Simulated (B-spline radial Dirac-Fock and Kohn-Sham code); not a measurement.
**Magnetic form factor of the 5f shell of Fm**

System: the Fm atom, [Rn] 5f10 6d2 7s2 (not the ground configuration).

The run's input, task.json:

```json
{"items": [{
  "Z": 100,
  "q": 0,
  "cfg": [[1, 0, 2], [2, 0, 2], [2, 1, 6], [3, 0, 2], [3, 1, 6], [3, 2, 10], [4, 0, 2], [4, 1, 6], [4, 2, 10], [4, 3, 14], [5, 0, 2], [5, 1, 6], [5, 2, 10], [5, 3, 10], [6, 0, 2], [6, 1, 6], [6, 2, 2], [7, 0, 2]],
  "A": 257,
  "rrms": 5.8852,
  "do": ["scatter"],
  "s": [0.0, 0.07, 0.08, 0.1, 0.13, 0.16, 0.2, 0.24, 0.3, 0.37, 0.46, 0.58, 0.71, 0.89, 1.1, 1.37, 1.7, 2.1, 2.61, 3.24, 4.03, 5.0, 6.2],
  "pz": [0, 0.1, 0.2, 0.3, 0.4, 0.5, 0.6, 0.8, 1.0, 1.2, 1.4, 1.6, 1.8, 2.0, 2.5, 3.0, 4.0, 5.0, 7.0, 10.0, 15.0, 20.0, 30.0, 40.0, 60.0, 100.0],
  "hv_scatter": [1000, 5000, 8047.8, 17479.3, 20000, 30000, 50000, 200000]
}]}
```

Launch: `python xray_run.py task.json out`

Model: Dirac-Fock densities. Program: a B-spline atomic structure program. ⟨j_K⟩ is the integral of the 5f radial density with the spherical Bessel function j_K(4πsr), s = sin θ/λ.

```csv
s (Å⁻¹),⟨j0⟩,⟨j2⟩,⟨j4⟩,⟨j6⟩
0,1.0000,0.0000,0.0000,0.0000
0.07,0.9553,0.0177,0.0002,0.0000
0.08,0.9421,0.0228,0.0003,0.0000
0.1,0.9112,0.0347,0.0006,0.0000
0.13,0.8552,0.0557,0.0016,0.0000
0.16,0.7902,0.0791,0.0034,0.0001
0.2,0.6943,0.1116,0.0074,0.0004
0.24,0.5939,0.1426,0.0134,0.0010
0.3,0.4467,0.1812,0.0259,0.0028
0.37,0.2952,0.2092,0.0441,0.0068
0.46,0.1469,0.2168,0.0690,0.0149
0.58,0.0305,0.1897,0.0959,0.0296
0.71,-0.0178,0.1376,0.1097,0.0464
0.89,-0.0169,0.0673,0.1034,0.0633
1.1,0.0091,0.0162,0.0752,0.0688
1.37,0.0276,-0.0044,0.0360,0.0575
```

Radial moments of the shell: ⟨r²⟩ = 1.272, ⟨r⁴⟩ = 3.199, ⟨r⁶⟩ = 15.55 in powers of bohr.

Values without a named source are computed, but for edge energies of neutral atoms, which are taken from tables.
